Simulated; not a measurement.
Program: an electronic-structure code. Geometries: PBE0-D4/def2-TZVP. ΔE: electronic, gas phase. CBS: MP2 limit from def2 TZ/QZ plus the TZ coupled-cluster correction, frozen cores. This one scheme is used for every species. DFT in def2-TZVPP. B3LYP here is the variant with VWN-RPA as its local correlation; programs differ in this. One conformer a species, not always the lowest.

Reaction (ligand exchange at the Si–N bond): `BN(C=C)[SiH2][SiH3]` + NH₃ → `N[SiH2][SiH3]` + `BNC=C`

| level | ΔE (kJ/mol) |
| --- | --- |
| revPBE-D4 | -6.7 |
| B3LYP-D4 | -11.7 |
| BHLYP | -26.0 |
| HF/def2-SVP | -30.1 |
| CCSD(T)/def2-SVP | -11.1 |
| HF/def2-TZVPP | -29.8 |
| MP2/def2-TZVPP | -3.4 |
| HF/def2-QZVPP | -29.7 |

**Question.** What does CCSD(T)/CBS give? (Estimate.)

**Answer.** Computed: -6.2 kJ/mol. The listed levels differ from it by -0.5, -5.5, -19.8, -23.9, -4.9, -23.6, 2.8, -23.5 kJ/mol.

Largest T1 diagnostic among the species: 0.014.

The D4 term adds +15.9 kJ/mol with B3LYP and +9.2 kJ/mol with PBE0; it sums over pairs of atoms, weighted by their polarisabilities, and B3LYP, whose exchange is more repulsive, gets the larger term. At CCSD(T), def2-SVP lies −4.9 kJ/mol from the extrapolated value and def2-TZVPP +0.1 kJ/mol.

CCSD(T)/CBS has its own doubt, a few kJ/mol and more with outer-core shells, so smaller differences from it don't rank the levels.

Wall times of runs on species here: PBE0-D4/def2-TZVP vibrational analysis (3 runs), 7.5 s to 1.9 min each. They ran on 2 to 4 threads of AMD EPYC 7R13 or AMD EPYC 7R43 (where recorded), plus one NVIDIA H100 GPU for one of the runs. Some shared hosts and GPUs; development build.
